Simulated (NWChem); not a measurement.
Isomers of C₃H₆O₂, each optimised at B3LYP/6-31G* with NWChem, gas phase unless a solvent is named. Flexible species stand in one conformer each, which need not be the lowest. Pople sets run with spherical d functions. Relative energies count from the lowest isomer at each level and are electronic, without zero-point energy, on those geometries.

A: O[C@@H]1C[C@H]1O
B: O1C(C)OC1
C: C(=O)COC

| quantity | A | B | C |
|---|---|---|---|
| relative energy, PBE/def2-TZVP (kcal/mol) | 6.7 | 5.2 | 0.0 |
| relative energy, B3LYP/def2-TZVP (kcal/mol) | 11.1 | 8.0 | 0.0 |
| relative energy, PW6B95/def2-TZVP (kcal/mol) | 6.7 | 4.2 | 0.0 |
| SMD solvation free energy in toluene, B3LYP/6-31G* (kcal/mol) | -5.5 | -3.4 | -3.9 |
